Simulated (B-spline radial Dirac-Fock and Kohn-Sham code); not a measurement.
**Pa⁶²⁺: scattering cross sections and density moments**

System: the Pa⁶²⁺ ion in the configuration [Ar] 3d10 4s1.

Calculated with a radial B-spline solver, using relativistic Hartree-Fock (Dirac-Fock) wave functions, averaged over the configuration.

* Sum of ⟨r⟩: 3.292 bohr
* Sum of ⟨r²⟩: 0.5413 bohr²
* Sum of ⟨1/r⟩: 626.86 per bohr
* Langevin diamagnetic susceptibility: -0.429 × 10⁻⁶ cm³/mol
* Lamb shielding (α²/3)Σ⟨1/r⟩: 11130 ppm

Coherent scattering is the Thomson cross section weighted by f₀², without anomalous dispersion; incoherent scattering is Klein-Nishina weighted by S. The Lamb formula is the non-relativistic shielding expression. Electron correlation is left out. A dash stands where the photon energy is too low for the impulse approximation behind that column.

```tsv
hν (keV)	coherent (b)	incoherent (b)	incoherent per electron (b)
1	559.0	–	–
5	547.2	–	–
8.0478	528.7	–	–
20	410.2	2.226	0.0768
30	306.4	3.734	0.129
100	64.25	8.713	0.300
200	20.52	9.363	0.323
500	4.002	7.755	0.267
```

Incoherent scattering overtakes coherent scattering between 200 and 500 keV.
